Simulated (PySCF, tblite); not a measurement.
Isomers of C5H11OSi (doublet state). Method: GFN2-xTB as coded in tblite; computed harmonic values from a numerical Hessian at the method's own geometry, unscaled. The method is semi-empirical: single wavenumbers can be off by several per cent or more. Modes of hydrogen on silicon can be 10 to 20 % off. One conformer each. Open shells enter through the occupations alone, without spin polarisation, and single modes of such species can be off by tens of per cent.

Electronic energies: B3LYP/pcH-1 single points on the GFN2-xTB geometries (PySCF, gas phase).

```
                   SMILES  electronic energy, lowest = 0 (kcal/mol)
    [SiH3]O[C@H]1C[CH]CC1                                       0.0
   C[C@@]1(O)CC[C]1[SiH3]                                      30.7
C[C@@]1(O)CC[C@@H]1[SiH2]                                      27.8
        [CH2][SiH]1CCOCC1                                      10.1
```

Task: How do GFN2-xTB zero-point energies change the relative energies?

Result: 
```csv
SMILES,ZPE (kcal/mol),of it from modes above 1550 cm⁻¹,electronic (kcal/mol),"with ZPE, lowest = 0 (kcal/mol)",lowest mode (cm⁻¹),rings
[SiH3]O[C@H]1C[CH]CC1,89.0,43.4,0.0,0.0,18,1
[CH2][SiH]1CCOCC1,91.2,45.7,10.1,12.3,85,1
C[C@@]1(O)CC[C@@H]1[SiH2],91.4,46.0,27.8,30.2,75,1
C[C@@]1(O)CC[C]1[SiH3],88.1,44.6,30.7,29.8,38,1
```

The zero-point energies span 3.3 kcal/mol, from `C[C@@]1(O)CC[C]1[SiH3]` to `C[C@@]1(O)CC[C@@H]1[SiH2]`. The lowest isomer stays, but the order above it changes.

Task: And how do the electronic energies of GFN2-xTB itself compare?

Result: `[SiH3]O[C@H]1C[CH]CC1` 0.0; `[CH2][SiH]1CCOCC1` 57.1; `C[C@@]1(O)CC[C@@H]1[SiH2]` 39.6; `C[C@@]1(O)CC[C]1[SiH3]` 46.9 kcal/mol, lowest = 0. Against the energies above, taken from the same isomer `[SiH3]O[C@H]1C[CH]CC1`, the largest difference is 47.0 kcal/mol.

Task: What do entropy and thermal enthalpy add at 298.15 K and 1 bar (rigid rotor, harmonic oscillator, one conformer each)?

Result: 
| SMILES | point group | symmetry number | S (cal/(mol K)) | H − H(0) (kcal/mol) | ZPE + H − H(0) − TS (kcal/mol) |
| --- | --- | --- | --- | --- | --- |
| [CH2][SiH]1CCOCC1 | Cs | 1 | 91.9 | 6.15 | 70.0 |
| C[C@@]1(O)CC[C@@H]1[SiH2] | C1 | 1 | 91.4 | 6.18 | 70.4 |
| C[C@@]1(O)CC[C]1[SiH3] | C1 | 1 | 97.7 | 6.70 | 65.6 |

S holds R ln(2S + 1) for the spin.

Not tabulated: `[SiH3]O[C@H]1C[CH]CC1` (lowest mode only 18 cm⁻¹).

Wall times with 18 atoms in the input: PySCF (4 runs), 87 s to 1.8 min each. They ran on one thread of Arm Neoverse V1. The times give a sense of scale. The hosts were shared with other jobs, which can slow a run.
